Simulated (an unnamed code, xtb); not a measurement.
# CHClF3Si+: where a starting geometry ends

The starting geometry of this gas-phase singlet has its atoms placed at random.

```xyz
7

C     0.9732   -1.6220   -1.3275
Cl   -0.1591   -1.5413    0.1656
F    -0.4347    0.2166    1.1019
F     0.3911    0.5229    1.9867
F    -0.8386   -0.5995   -1.4306
Si    1.4074    0.8963    0.7537
H     0.8673   -0.3730   -0.6296
```

Guess where an optimisation with r2SCAN-D4/def2-SVP ends from this start.

It loosens into CHClF + F2Si, which stay close as a complex (formulas without charges). Distances that change by over a tenth: C1–Cl2 (1.88 → 1.64 Å). Contacts that open: F3–F4 (1.25 → 2.46 Å). Contacts that close: C1–F5 (2.08 → 1.27 Å), C1–H7 (1.43 → 1.10 Å), F3–Si6 (1.99 → 1.74 Å).

The energy falls by 22.03 eV over 55 steps:

```csv
step,E − E(last) (eV)
1,22.034
7,1.522
13,0.143
19,0.014
25,0.007
31,0.006
37,0.005
43,0.002
49,0.001
55,0.000
```

Final geometry (Å):

```xyz
7

C     0.1920   -1.1165   -0.8100
Cl    0.4733   -2.4909    0.0485
F     1.1296    0.2984    0.2193
F    -0.4392    0.8312    2.0431
F    -0.9657   -0.6054   -0.7743
Si    0.9759    1.4216    1.5447
H     0.8409   -0.8384   -1.6511
```

From the same start GFN2-xTB reaches the same bonding as this run.

From so rough a start the end depends on the optimiser's path, so another program may land elsewhere. The end wasn't checked by frequencies. Run with the unnamed code, 2.5 min on 1 thread of Intel(R) Xeon(R) 6975P-C (Granite Rapids) (shared host).
